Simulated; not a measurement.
Species: Rn XLII. Configuration: [Kr] 4d9 (the NIST ground configuration). All-electron calculation, scalar-relativistic Kohn-Sham, BLYP, spin-polarised, spherical densities, finite nucleus; open shells are filled with parallel spins first (spin-orbit coupling, left out, can overturn this in heavy ions); Fermi nuclear charge, rms radius 5.6915 fm. Program: a radial shooting solver on a logarithmic mesh with Libxc functionals.

Normalised radial functions P(r) = r R(r), r in bohr:

```
   r/bohr * 4d up (the largest magnitude, 1.86, reaches the edge; | marks zero)
0.0007413                             *
0.0009424                             *
 0.001198                             *
 0.001523                             *
 0.001936                             *
 0.002461                             *
 0.003129                             *
 0.003977                             *
 0.005056                             *
 0.006428                             *
 0.008171                             *
  0.01039                             *
  0.01321                             |*
  0.01679                             |*
  0.02134                             | *
  0.02735                             |  *
  0.03477                             |    *
   0.0442                             |       *
  0.05618                             |           *
  0.07142                             |               *
   0.0908                             |                 *
   0.1154                             |               *
   0.1467                             |        *
   0.1865                         *   |
   0.2371           *                 |
   0.3015  *                          |
   0.3832  *                          |
   0.4872           *                 |
   0.6193                     *       |
   0.7873                           * |
    1.001                             *
```

4d up: eigenvalue -2085.0 eV, 1 radial node at r = 0.175 bohr, <r> = 0.350 bohr, 90 % of the charge inside 0.511 bohr.

The calculation behind this needed 0.18 s of wall time on one thread (processor not recorded).
